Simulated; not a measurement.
Polarisability of neutral uranium, [Rn] 5f3 6d1 7s2, at imaginary frequency. Method: scalar-relativistic Kohn-Sham, LDA (Slater exchange, VWN5 correlation), spin-polarised, spherical densities, finite nucleus; open shells are filled with parallel spins first (spin-orbit coupling, left out, can overturn this in heavy ions); Fermi nuclear charge, rms radius 5.8571 fm; computed with a radial shooting solver on a logarithmic mesh with Libxc functionals. Response by self-consistent Sternheimer equations with the Hartree and adiabatic LDA kernel, the relativistic mass of each level held fixed and spin-orbit coupling left out.

| w (hartree) | alpha1(iw) (bohr^3) |
|---|---|
| 0.00266 | 145.6 |
| 0.0143 | 143.7 |
| 0.0360 | 134.5 |
| 0.0697 | 114.1 |
| 0.118 | 85.56 |
| 0.186 | 57.72 |
| 0.280 | 36.83 |
| 0.413 | 23.26 |
| 0.605 | 14.77 |
| 0.892 | 9.289 |
| 1.35 | 5.558 |
| 2.12 | 3.030 |
| 3.59 | 1.430 |
| 6.94 | 0.5215 |
| 17.5 | 0.1157 |

Static values: alpha1 = 145.7 bohr^3 (21.59 angstrom^3; uncoupled 294.3). Recommended static value: 129 bohr^3 (Schwerdtfeger and Nagle, 2023 table).

The calculation behind this took 2.1 s of wall time on one thread (processor not recorded).
